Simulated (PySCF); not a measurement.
**Molecular orbitals of AtBr**

r²SCANh at R = 2.562 Å; At x2c-TZVPPall, Br x2c-TZVPPall; spin-free X2C with a Gaussian nucleus (PySCF 2.14). State: singlet, closed shell. Only the outer orbitals are listed, counted within each symmetry.

```
orbital  occ.  ε (eV)  on At (%)   main shells (%)
    20σ     2  -22.52         39  59 Br s, 37 At s
    21σ     2  -20.15         61  60 At s, 38 Br s
    22σ     2  -10.62         41  57 Br p, 38 At p
    12π     2   -8.89         31  69 Br p, 30 At p
    12π     2   -8.89         31  69 Br p, 30 At p
    13π     2   -6.95         70  69 At p, 30 Br p
    13π     2   -6.95         70  69 At p, 30 Br p
    23σ     0   -4.11         62  58 At p, 36 Br p
    14π     0    5.04         66  63 At d, 33 Br d
    14π     0    5.04         66  63 At d, 33 Br d
```

Task: Which are the highest filled and the lowest empty level, where do they sit, and how wide is the gap?

Result: Highest filled 13π at -6.95 eV (in %: 69 At p, 30 Br p); lowest empty 23σ at -4.11 eV (in %: 58 At p, 36 Br p); the gap at r²SCANh is 2.84 eV.

```
bond order (Mayer)                               : 1.09
⟨S²⟩                                             : 0.000
charge on At (Mulliken, basis-dependent)         : 0.16
charge on At (Löwdin, basis-dependent)           : 0.15
dipole moment (positive dipole means At(−)Br(+)) : -1.31 D
```

Spin–orbit coupling is left out, which matters for elements this heavy, above all for dissociation energies.
